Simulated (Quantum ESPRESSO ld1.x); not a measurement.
All-electron atom: Pa25+ in [Kr] 4d10 4f14 5s2 5p4 (the NIST ground configuration). All-electron calculation, scalar-relativistic Kohn-Sham, LDA (Slater exchange, VWN5 correlation), spin-polarised, spherical densities, point nucleus; open shells are filled with parallel spins first. Program: ld1.x of Quantum ESPRESSO 7.5.

Radial electron density D(r) = 4 pi r^2 rho(r):

r (bohr),D(r) (e/bohr),spin D(r)
0.0008162,16.06,-0.0000822
0.001063,22.75,-0.0000835
0.001384,31.79,-0.0000393
0.001802,43.63,0.000128
0.002346,58.48,0.000600
0.003031,75.47,0.00173
0.003947,94.46,0.00445
0.005139,112.5,0.0105
0.006692,125.9,0.0235
0.008714,131.0,0.0495
0.01126,126.9,0.0959
0.01466,118.1,0.174
0.01908,115.8,0.281
0.02485,131.1,0.382
0.03236,160.0,0.395
0.04214,177.7,0.242
0.05443,164.3,0.0269
0.07087,140.8,0.0838
0.09229,149.8,0.563
0.1202,170.2,0.712
0.1565,142.2,0.0860
0.2038,104.0,0.335
0.2632,113.6,1.48
0.3427,110.7,0.637
0.4463,64.99,0.305
0.5811,30.57,3.43
0.7566,14.34,4.00
0.9853,3.765,1.38
1.273,0.3715,0.152
1.657,0.008665,0.00378

D(r) has 4 maxima, at r = 0.00878, 0.0428, 0.121, 0.299 bohr, and minima at 0.0176, 0.0762, 0.215 bohr, inside which lie 1.85, 10.84, 30.32 electrons.

Cost: the calculation behind this took 0.82 s (wall time) on one thread (processor not recorded).
